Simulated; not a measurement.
Relaxation path of C5H10 (drawn as [CH][C@H](C)CC). Method: PBE0-D3(BJ)/def2-TZVP, restricted.

SMILES: [CH][C@H](C)CC
```xyz
15

C      1.7838    -0.0654    -0.1161
C     -1.0973    -1.1439     0.5093
C     -1.9248     1.0713    -0.2618
C     -0.7602     0.0890    -0.3363
C      0.5354     0.7807     0.1359
H      2.6887     0.5328     0.1214
H      1.8356    -0.3752    -1.1815
H      1.7876    -0.9653     0.5329
H     -2.0754    -1.5672     0.1940
H     -1.1543    -0.8786     1.5870
H     -0.3321    -1.9351     0.3695
H     -1.7684     1.9217    -0.9594
H     -0.6475    -0.2265    -1.3970
H      0.6601     1.7379    -0.4169
H      0.4687     1.0237     1.2192
```
Charge 0, spin multiplicity 1.

Energy above the end point at the optimiser's evaluations (trial steps that it rejected included):

```
evaluation | kcal/mol
        1 | ############################## 84.36
        3 | ############################# 80.29
        4 | ############################# 80.19
        6 | ############################ 79.89
        7 | ############################ 79.40
        9 | ############################ 79.14
       10 | ############################ 78.86
       12 | ############################ 78.50
       14 | ############################ 77.49
       15 | ########################### 75.22
       17 | ########################## 72.17
       18 | ######################### 69.37
       20 | ################### 53.95
       22 | ########## 28.06
       23 | #### 12.18
       25 | # 2.44
       26 |  0.52
       28 |  0.02
       29 |  0.00
       31 |  0.00
```

Distances along the way (Å):

```csv
evaluation,C5–H15,C3–C5,C3–H15
1,1.11,2.51,2.82
7,1.09,2.23,2.35
13,1.12,2.07,1.99
19,1.47,1.76,1.03
25,2.16,1.52,1.10
31,2.21,1.50,1.09
```

Outcome: it rearranges (lost C5–H15; formed C3–C5, C3–H15), SMILES C[C@@H]1C[C@@H]1C; minimum (Cs). Another start of this set ends 4.49 kcal/mol lower at this level (C=C(C)CC; C1).
